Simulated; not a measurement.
Z-matrix (Å, degrees):
```
O
Ge 1 1.7850
O 2 1.7850 1 110.80
Ge 3 1.7850 2 145.77 1 61.11
Ge 1 1.7850 2 145.88 3 -61.75
O 4 1.7850 3 110.79 2 -61.19
O 5 1.7850 1 110.81 2 -61.48
O 5 1.7850 1 110.79 2 61.86
Ge 7 1.7851 5 145.67 1 61.49
O 9 1.7850 7 110.76 5 -61.62
Ge 10 1.7850 9 145.74 7 61.90
O 11 1.7850 10 110.80 9 61.36
Ge 12 1.7850 11 145.90 10 -61.50
O 13 1.7850 12 110.78 11 61.58
Ge 14 1.7851 13 145.64 12 -61.60
Ge 6 1.7851 4 145.78 3 61.96
O 16 1.7851 6 110.81 4 61.29
O 15 1.7851 14 110.77 13 61.71
O 4 1.7851 3 110.77 2 62.18
O 2 1.7851 3 110.75 4 -62.26
Si 2 2.3836 3 108.07 4 179.41
H 21 1.5019 2 108.98 3 -178.80
H 21 1.5019 22 110.00 2 119.38
H 21 1.5019 22 109.99 23 121.29
Si 4 2.3836 3 108.04 2 -179.52
H 25 1.5019 4 108.99 3 179.15
H 25 1.5019 26 109.99 4 -119.35
H 25 1.5019 26 109.99 27 -121.29
Si 5 2.3836 1 108.11 2 -179.81
H 29 1.5019 5 108.96 1 178.61
H 29 1.5019 30 109.99 5 119.35
H 29 1.5019 30 109.99 31 121.29
Si 9 2.3836 10 108.11 11 -179.84
H 33 1.5019 9 108.96 10 59.12
H 33 1.5019 34 109.99 9 -119.37
H 33 1.5019 34 109.99 35 -121.29
Si 13 2.3836 14 108.13 15 -179.92
H 37 1.5019 13 108.95 14 -59.98
H 37 1.5019 38 109.99 13 119.35
H 37 1.5019 38 109.99 39 121.29
Si 11 2.3836 12 108.16 13 -179.79
H 41 1.5019 11 108.97 12 -57.46
H 41 1.5019 42 109.99 11 119.35
H 41 1.5019 42 109.99 43 121.29
Si 15 2.3836 14 108.08 13 -179.98
H 45 1.5019 15 108.97 14 -178.53
H 45 1.5019 46 109.99 15 -119.35
H 45 1.5019 46 109.99 47 -121.29
Si 16 2.3836 17 108.19 15 179.94
H 49 1.5019 16 108.97 17 62.34
H 49 1.5019 50 109.99 16 119.38
H 49 1.5019 50 109.99 51 121.29
```
Charge 0, multiplicity 1.

Q: What is the computed HOMO–LUMO gap, LUMO, vertical ionisation energy (Delta-SCF), total energy and dipole moment (PBE0-D3(BJ)/def2-SVP // PBE-D3(BJ)/def2-SVP)?

A: 
HOMO–LUMO gap: 7.36 eV
LUMO: -0.68 eV
vertical ionisation energy (Delta-SCF): 9.01 eV
total energy: -539937.17 eV
dipole moment: 0.00 D
